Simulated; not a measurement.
# Interaction energy ladder

The pair of CH2O (SMILES C=O, atoms 1–4) and SiH3F (SMILES [SiH3]F, atoms 5–9), both closed shells, in one local arrangement (a lower one may exist), relaxed at PBE0-D4/def2-TZVP:

C1  (-0.143, 0.036, -2.048)
O2  (-0.128, -0.871, -1.265)
H3  (-0.079, 1.089, -1.717)
H4  (-0.223, -0.143, -3.138)
Si5  (0.113, -0.070, 1.638)
F6  (0.095, 1.277, 0.761)
H7  (1.290, -0.884, 1.266)
H8  (-1.159, -0.799, 1.448)
H9  (0.234, 0.365, 3.054)
(Å)

Computed with an electronic-structure code (basis: def2-TZVPPD, with def2-QZVPPD for the basis limit); correlated methods freeze the cores. B3LYP uses VWN-RPA correlation. Extrapolation: Hartree–Fock as exp(−7.88 √X), correlation as X^−2.97. Interaction energies count from these two fragments, frozen as in the pair, with the counterpoise correction; negative means bound.

(1) What is the interaction energy by CCSD(T) at an estimated basis limit (MP2 extrapolated from triple and quadruple zeta, plus CCSD(T) − MP2 in triple zeta)? (An estimate is asked for; the value comes from the calculation.)

(2) Which atoms make the shortest contact between the fragments?

No T1 diagnostic of these runs exceeds 0.017.

## Answers

(1) Computed: -3.71 kcal/mol. Hartree–Fock alone gives -1.72 kcal/mol at the basis limit. It counts from the two fragments frozen as in the pair.

The same quantity by other methods in triple zeta, and each one's difference from that estimate:
| method | E_int (kcal/mol) | difference |
| --- | --- | --- |
| PBE-D4 | -3.53 | 0.19 |
| revPBE-D4 | -3.14 | 0.57 |
| BLYP-D4 | -3.33 | 0.38 |
| r2SCAN-D4 | -3.84 | -0.13 |
| B97M-V | -3.79 | -0.08 |
| PBE0-D4 | -3.67 | 0.04 |
| B3LYP-D4 | -3.71 | 0.00 |
| HSE06-D4 | -3.62 | 0.09 |
| wB97X-V | -3.80 | -0.09 |
| wB97M-V | -3.90 | -0.19 |
| B2PLYP | -2.53 | 1.18 |
| HF | -1.70 | 2.01 |
| MP2 | -3.16 | 0.55 |
| CCSD | -3.04 | 0.67 |
| CCSD(T) | -3.29 | 0.42 |
Differences are method less estimate.

(2) H3 and F6, 2.49 Å apart.

Basis-set superposition shift (counterpoise-corrected less uncorrected): CCSD(T) 0.60; MP2 0.58; HF 0.09; PBE0-D4 0.09; wB97M-V 0.09 kcal/mol.

For scale, one of the runs: CCSD(T)/def2-TZVPPD, 250 basis functions, launched by `dft run in.yaml --threads 4 --pin off --events-out ev --progress --plain --max-ram 9574MiB`. Time: 2.2 min of wall clock on 4 CPU threads of an Arm Neoverse V1; the host was shared. Peak host memory: 5.3 GiB.
